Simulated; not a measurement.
CH7AlN2 (`NC[NH][AlH2]`). The species carries charge 0 and has multiplicity 1.

Z-matrix (Å, degrees):
```
C
N 1 1.438
N 1 1.452 2 110.6
H 1 1.101 2 107.5 3 -125.1
H 1 1.098 2 111.4 3 118.4
Al 2 1.770 1 128.5 3 123.3
H 2 1.012 1 110.5 3 -54.5
H 3 1.013 1 111.0 2 172.2
H 3 1.013 1 110.3 2 -68.2
H 6 1.585 2 117.4 1 -0.7
H 6 1.583 2 117.8 1 179.5
```

Task: What are the harmonic wavenumbers in cm⁻¹ at PBE0-D4/def2-TZVP (finite differences of forces, unscaled)? (Estimate.)

Result: Computed: 93, 195, 240, 286, 438, 530, 592, 626, 733, 792, 838, 1003, 1049, 1169, 1214, 1304, 1400, 1446, 1519, 1640, 1930, 1939, 2973, 3013, 3516, 3580, 3607.

Task: Is this a minimum?

Result: Yes, all 27 modes are real.

Task: Give the ideal-gas thermochemistry at 298.15 K and 1 bar (rigid rotor, harmonic oscillator; point group C1, symmetry number 1).

Result: Zero-point energy 225.3 kJ/mol; H(298) − E = 244.2 kJ/mol; entropy 320.0 J/(mol·K), of which translation 162.5, rotation 105.8, vibration 51.7; G(298) − E = 148.8 kJ/mol. Modes under 100 cm⁻¹ are hindered rotations or soft bends, so the harmonic entropy is rough.

Wall times of runs on this molecule (11 atoms): PBE0-D4/def2-TZVP relaxation, 29 s; PBE0-D4/def2-TZVP vibrational analysis, 3.2 min. They ran on 2 threads of Arm Neoverse V1. The hosts were shared, so the times are rough. The program was a development build.
